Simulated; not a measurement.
The gradient vanishes at this geometry of W(O)2(OH)2 (point group C2).

```xyz
7

W      0.3495    -0.0012     0.0495
O      1.5096     0.5830    -1.0541
O      1.1531    -0.5925     1.4315
O     -0.6247    -1.4095    -0.7304
H     -0.5843    -1.6597    -1.6561
O     -0.7932     1.4147     0.5294
H     -1.0100     1.6653     1.4302
```
Charge 0, spin multiplicity 1.

### Question
Minimum or saddle, according to PBE0/def2-TZVP with def2 ECPs, restricted as run?

### Answer
Minimum. Harmonic wavenumbers (cm⁻¹): 204, 222, 225, 257, 268, 290, 364, 609, 627, 742, 745, 1011 (the lowest ones). Spin–orbit coupling is left out, which matters for heavy atoms.
